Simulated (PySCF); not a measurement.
Several species in one continuum solvent.

Level: PBE0/pcSseg-1 in PySCF, non-relativistic, each on one gas-phase PBE0-D3(BJ)/def2-SVP geometry that isn't relaxed in the solvent. The solvent is an IEF-PCM continuum (Bondi radii, 1.10 Å for H, scaled by 1.2). Only the electrostatic response of the medium enters. Spin–orbit coupling is left out although an atom past zinc is present.

Problem. Order them by E(solvent) − E(gas) in chloroform (ε = 4.711), most negative first (kJ/mol).
A. `[BH3-:1][O+:2]1[CH2:3][CH2:4][CH2:5][C@H:6]1[O:7][SiH3:8]` with C5–C6–O7–Si8 178°, B1–O2–C3–C4 -160°, O2–C3–C4–C5 34°, C3–C4–C5–C6 -41°, C4–C5–C6–O7 -85°
B. `[BH3-:1][N+:2]([CH3:3])([CH3:4])[CH2:5]/[CH:6]=[N:7]/[CH3:8]` with B1–N2–C5–C6 -59°, N2–C5–C6–N7 -115°
C. `[CH2:1]=[CH:2][C:3]1=[C:4]([CH3:5])[P@:6]1(=[O:7])[C:8]([CH3:9])=[O:10]` with C1–C2–C3–C4 -178°, C4–P6–C8–C9 161°
D. `[SiH3:1][S:2][SiH2:3][SiH2:4][GeH3:5]` with Si1–S2–Si3–Si4 61°, S2–Si3–Si4–Ge5 40°
E. `[CH3:1][C@@H:2]([F:3])[O:4][CH2:5][CH2:6][C:7]([F:8])([F:9])[F:10]` with C1–C2–O4–C5 174°, C2–O4–C5–C6 86°, O4–C5–C6–C7 61°

Solution. C (-34.0), B (-28.5), A (-22.2), E (-17.6), D (-4.7).

```
                     SMILES  charge  ΔE (kJ/mol)  polarisation term (kJ/mol)  HOMO shift (eV)  dipole gas (D)  dipole solvent (D)  atoms
  C=CC1=C(C)[P@]1(=O)C(C)=O       0        -34.0                       -37.6            -0.10            2.30                2.78     19
    [BH3-][N+](C)(C)C/C=N/C       0        -28.5                       -31.7            -0.05            3.68                4.32     23
[BH3-][O+]1CCC[C@H]1O[SiH3]       0        -22.2                       -24.5            -0.31            4.53                5.26     21
      C[C@@H](F)OCCC(F)(F)F       0        -17.6                       -19.4            +0.15            3.38                3.96     18
  [SiH3]S[SiH2][SiH2][GeH3]       0         -4.7                        -5.3            +0.04            1.39                1.84     15
```

The polarisation term is half the interaction of the solute with the induced surface charges.

Cost: 10 timed runs behind this (PBE0/pcSseg-1 NMR shielding; inputs of 15 to 23 atoms) needed 32 s to 1.9 min of wall time each (median 50 s), on one thread of various Arm Neoverse and Intel Xeon processors. The hosts were shared with other jobs.
